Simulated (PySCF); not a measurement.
C$_{2}$H$_{6}$BF$_{3}$O, charge -1, doublet, at the geometry of the source list (a state made from the parent by changing its charge; the spin is typed, not shown lowest) (in this run its highest filled SCF level lies above zero, so its values depend strongly on the basis, on diffuse functions most of all). Base run: MP2/3-21G run with PySCF.

PySCF was given this input:
```python
from pyscf import gto, scf, mp

mol = gto.Mole()
mol.atom = '''
    B    -0.84490000   -0.56930000    1.19510000
    F    -0.12640000    0.22900000    2.01150000
    F    -0.59430000   -1.87640000    1.32960000
    F    -2.13210000   -0.22540000    1.07980000
    C     1.11390000   -0.68050000   -0.54940000
    O    -0.21590000   -0.20410000   -0.36920000
    C    -0.34680000    1.18180000   -0.66980000
    H     1.80810000   -0.16810000    0.12210000
    H     1.10740000   -1.74470000   -0.32300000
    H     1.40880000   -0.52090000   -1.58830000
    H    -0.10490000    1.34040000   -1.72240000
    H     0.31000000    1.78400000   -0.03640000
    H    -1.38290000    1.45430000   -0.47960000
'''
mol.basis = '3-21g'
mol.charge = -1
mol.spin = 1
mol.verbose = 4
mol.build()

mf = scf.UHF(mol)
mf.kernel()

pt = mp.MP2(mf, frozen=7)
pt.kernel()
print('E(MP2) = %.10f' % pt.e_tot)
```

Each row names what was changed in the base input (with any setting that the change needs).

```
change              basis functions      E (Eh)  MP2 correlation (Eh)  SCF-reference HOMO (eV)
------------------  ---------------  ----------  --------------------  -----------------------
base                             75  -475.24017              -0.72125                     5.32
basis = STO-3G                   41  -470.64030              -0.22094                     9.12
basis = pcseg-0                  75  -476.48035              -0.73598                     4.19
basis = 6-31G                    75  -477.66626              -0.73701                     4.75
basis = 6-31G*                  110  -478.12165              -1.04822                     5.00
basis = def2-SV(P)              110  -477.82729              -1.08752                     3.82
basis = def2-SVP                128  -477.89023              -1.13213                     3.81
basis = pcseg-1                 128  -478.13906              -1.12718                     3.31
basis = 6-31G**                 128  -478.17257              -1.08865                     4.99
basis = pc-1                    128  -478.14127              -1.12709                     3.37
basis = cc-pVDZ                 128  -478.28527              -1.14205                     3.87
basis = 6-31+G*                 138  -478.28869              -1.05203                     1.36
```

Totals compare only among sets that treat the same electrons; sets with core potentials leave the core out.

Open shells are given as the SCF converged; they aren't shown to be the lowest states, and a large step between rows can be another state.
